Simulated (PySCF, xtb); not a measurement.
Pb(F)(OMe) (CH3FOPb), SMILES [Pb]([O]C)[F] (connectivity only; charge and spin as stated), neutral, multiplicity 1.

xtb with GFN2-xTB at its own geometry gives an orbital gap of 3.19 eV and a dipole moment of 4.93 D.

The structure is a stationary point at B3LYP-D3(BJ)/def2-SVP. A frequency run showed that this geometry is not a minimum. The def2 effective core potentials stand for the cores of Pb; spin–orbit coupling is left out. Other conformers were not sampled.

What does HF/def2-TZVPD in PySCF give? (The exact figures need the calculation; the answer reports its results.)

gap 10.66 eV (levels -10.75 and -0.09 eV), dipole 4.00 D.
